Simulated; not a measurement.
Consider the cleavage of the Si–Si bond: `C[SiH](F)[SiH2]N` + `BO` → `BO[SiH](C)F` + `N[SiH3]`.

Calculated with an electronic-structure code (gas phase, PBE0-D4/def2-TZVP geometries, no zero-point term in ΔE). CCSD(T)/CBS adds triple-zeta CCSD(T) − MP2 to the extrapolated MP2 energy (def2 sets, frozen cores). This one scheme is used for every species. DFT in def2-TZVPP. One conformer a species, not always the lowest.

CCSD(T)/CBS gives -124.5 kJ/mol.

Q: Another level gave -98.5 kJ/mol. Which?
A. PBE/def2-TZVPP
B. r2SCAN-D4/def2-TZVPP
C. CCSD(T)/def2-TZVPP
D. PBE0/def2-TZVPP

A: A. PBE -98.5, r2SCAN-D4 -119.5, PBE0 -108.5, CCSD(T)/def2-TZVPP -125.4 kJ/mol.

Largest T1 diagnostic among the species: 0.014.

The D4 term adds +3.9 kJ/mol with B3LYP and +2.5 kJ/mol with PBE0; it sums over pairs of atoms, weighted by their polarisabilities, and B3LYP, whose exchange is more repulsive, gets the larger term. From PBE to PBE0 (25 % exact exchange), in def2-TZVPP and without D4, ΔE moves by −10.0 kJ/mol. In def2-TZVPP, CCSD(T) changes the Hartree–Fock value by +26.6 kJ/mol (the triples alone add +3.7 kJ/mol) and MP2 changes it by +20.4 kJ/mol.

B3LYP here is the variant with VWN-RPA as its local correlation; programs differ in this.

CCSD(T)/CBS has its own doubt, a few kJ/mol and more with outer-core shells, so smaller differences from it don't rank the levels.

Wall times of runs on species here (5 to 13 atoms): PBE0-D4/def2-TZVPP single point (4 runs), 0.6 to 3.8 s each; r2SCAN-D4/def2-TZVPP single point (4 runs), 1.2 to 6 s each; PBE0-D4/def2-TZVP relaxation (4 runs), 3.9 to 53 s each; CCSD(T)/def2-TZVPP single point (4 runs), 2.5 s to 4.4 min each. They ran on 2 to 4 threads of Arm Neoverse V1 or Arm Neoverse V2 (where recorded). Some hosts were shared with other jobs. The program was a development build.
